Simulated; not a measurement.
Coulomb parameter of the 5f shell of the plutonium ion Pu+ in the model configuration [Rn] 5f4.5 7s1 7p1.5, as a second difference U = [E(n + 0.25) + E(n - 0.25) - 2 E(n)] / (0.25)^2 with all orbitals relaxed. "Bare": the charge of the atom changes with n. "Screened": the 7p shell takes up the change at fixed total charge, which measures U(5f,5f) + U(7p,7p) - 2 U(5f,7p). Calculated with a radial shooting solver on a logarithmic mesh with Libxc functionals: scalar-relativistic Kohn-Sham, r2SCAN, spin-unpolarised, spherical densities, finite nucleus; meta-GGA in the generalised Kohn-Sham scheme; Fermi nuclear charge, rms radius 5.8948 fm.

case	configuration	E - E(n) (eV)
start	[Rn] 5f4.5 7s1 7p1.5	0.000
bare +0.25	[Rn] 5f4.75 7s1 7p1.5	-3.968
bare -0.25	[Rn] 5f4.25 7s1 7p1.5	4.742
screened +0.25	[Rn] 5f4.75 7s1 7p1.25	-2.392
screened -0.25	[Rn] 5f4.25 7s1 7p1.75	2.728

U(bare) = 12.379 eV, U(screened by 7p) = 5.372 eV, against the Slater integral F0(5f,5f) = 19.459 eV with frozen orbitals.

Cost: 5 timed runs behind this took 0.16 to 0.17 s of wall time each (median 0.17 s), on one thread (processor not recorded).
